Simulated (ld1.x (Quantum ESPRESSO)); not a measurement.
erbium (Er): TM pseudisation with LDA (PZ), scalar-relativistic reference atom.

ld1.x (Quantum ESPRESSO) 7.5 was run on this input:

```
&input
   title='Er', zed=68., rel=1, dft='PZ', iswitch=3,
   config='[Xe] 4f12 5d0.5 6s1.5 6p0',
   nld=4, rlderiv=4.25, eminld=-6.0, emaxld=5.0, deld=0.02
 /
 &inputp
   pseudotype=2, tm=.true., lloc=-1, rcloc=3.40,
   nlcc=.true., new_core_ps=.true.,
   file_pseudopw='Er.UPF', file_wfcaegen='ae.wfc', file_wfcncgen='nc.wfc', file_beta='beta', file_chi='chi'
 /
4
5S  1  0   2.00   0.00  2.15  2.15  0.0
5P  2  1   6.00   0.00  2.35  2.35  0.0
5D  3  2   0.50   0.00  3.90  3.90  0.0
4F  4  3  12.00   0.00  0.75  0.75  0.0
 &test
   configts(1)='4f12 5s2 5p6 5d0.5 6s1.5 6p0'
 /
```

Command:

```bash
ld1.x < Er.in > Er.out
```

Output (shortened: banner, matrices, multipoles, cross overlaps and the repeated all-electron block are left out):

```
[... start of the log left out ...]
      Computing core charge for nlcc:

       r > 0.68 : true rho core
      Core charge pseudized with two Bessel functions
      Integrated core pseudo-charge :  28.70

      Wfc   5S  rcut= 2.129  Using Troullier-Martins method

      Wfc   5P  rcut= 2.353  Using Troullier-Martins method

      Wfc   5D  rcut= 3.879  Using Troullier-Martins method

      Wfc   4F  rcut= 0.745  Using Troullier-Martins method

     ------------------- End of pseudopotential generation -------------------

     Computing logarithmic derivative in   4.25997

       Warning: n=4, l=3 expected 0 nodes, found 1
       Setting wfc to zero for this iteration
       (This warning will only be printed once per wavefunction)

       Warning: n=1, l=0 expected 0 nodes, found 1
       Setting wfc to zero for this iteration
       (This warning will only be printed once per wavefunction)

       Warning: n=2, l=1 expected 0 nodes, found 1
       Setting wfc to zero for this iteration
       (This warning will only be printed once per wavefunction)

 %%%%%%%%%%%%%%%%%%%%%%%%%%%%%%%%%%%%%%%%%%%%%%%%%%%%%%%%%%%%%%%%%%%%%%%%%%%%%%
     Error in routine run_pseudo (1):
     Errors in PS-KS equation
 %%%%%%%%%%%%%%%%%%%%%%%%%%%%%%%%%%%%%%%%%%%%%%%%%%%%%%%%%%%%%%%%%%%%%%%%%%%%%%

     stopping ...
```

The run stopped because the pseudo-atom solver did not find the valence states with the expected number of nodes, which is the usual sign of a ghost state.

The run took about 0.79 s on one core of a shared server CPU.
